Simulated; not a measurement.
Program: an electronic-structure code. Geometries: PBE0-D4/def2-TZVP. ΔE: electronic, gas phase. CBS: MP2 limit from def2 TZ/QZ plus the TZ coupled-cluster correction, frozen cores. Functionals use def2-TZVPP. B3LYP here is the variant with VWN-RPA as its local correlation; programs differ in this. Each species was taken in one conformer, which may not be the lowest.

`F[CH]([AlH2])[SiH2][SiH3]` + `BN[SiH2]Cl` → `BN([SiH2][SiH3])[SiH2]Cl` + `F[CH2][AlH2]`  (ligand exchange at the Si–C bond)

Problem. Is it downhill or uphill in electronic energy at CCSD(T)/CBS, and by how much? (An estimate is asked.)

Solution. Computed: Downhill: ΔE = -0.47 eV.

Problem. What do these levels give: PBE0-D4, B3LYP-D4, r2SCAN, B3LYP, HF/def2-TZVPP, MP2/def2-TZVPP, SCS-MP2/def2-TZVPP, CCSD/def2-TZVPP, HF/def2-QZVPP, SCS-MP2/def2-QZVPP, HF/CBS(def2), MP2/CBS(def2)? (An estimate is asked.)

Solution. Computed: PBE0-D4 -0.40, B3LYP-D4 -0.47, r2SCAN -0.37, B3LYP -0.38, HF/def2-TZVPP -0.54, MP2/def2-TZVPP -0.53, SCS-MP2/def2-TZVPP -0.53, CCSD/def2-TZVPP -0.49, HF/def2-QZVPP -0.55, SCS-MP2/def2-QZVPP -0.53, HF/CBS(def2) -0.55, MP2/CBS(def2) -0.52 eV.

Largest T1 diagnostic among the species: 0.013.

From PBE to PBE0 (25 % exact exchange), in def2-TZVPP and without D4, ΔE moves by −0.06 eV. The D4 term adds −0.09 eV with B3LYP and −0.05 eV with PBE0; it sums over pairs of atoms, weighted by their polarisabilities, and B3LYP, whose exchange is more repulsive, gets the larger term.

Wall times of runs on species here (7 to 15 atoms): PBE0-D4/def2-TZVPP single point (4 runs), 1.6 to 6.5 s each on 2 to 4 threads, plus one NVIDIA H100 GPU for one of the runs; PBE0-D4/def2-TZVP vibrational analysis (2 runs), 45 to 60 s each on 2 threads. They ran on various AMD EPYC and Arm Neoverse processors (where recorded). Some hosts and some GPUs were shared, and the program was a development build.
